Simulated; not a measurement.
Values are calculated unless marked as measured or tabulated.
Removal energies from the mendelevium ion Md9+, [Hg] 5f7 6p5, by Delta-SCF beside the eigenvalue of the level emptied. Level of theory: scalar-relativistic Kohn-Sham, LDA (Slater exchange, Perdew-Wang correlation), spin-polarised, spherical densities, finite nucleus; Fermi nuclear charge, rms radius of each element as measured or else 0.836 A^(1/3) + 0.57 fm (a radial shooting solver on a logarithmic mesh with Libxc functionals). Open shells are filled with parallel spins first.

| removed from | final configuration | Delta-SCF (eV) | -eigenvalue (eV) |
|---|---|---|---|
| 6p | [Hg] 5f7 6p4 | 157.95 | 150.07 |
| 5f | [Hg] 5f6 6p5 | 164.36 | 153.11 |
| 6s | [Xe] 4f14 5d10 5f7 6s1 6p5 | 205.25 | 196.20 |
| 5d | [Xe] 4f14 5d9 5f7 6s2 6p5 | 303.95 | 291.60 |

Cost: 5 timed runs behind this took 0.29 s of wall time each, on one thread (processor not recorded).
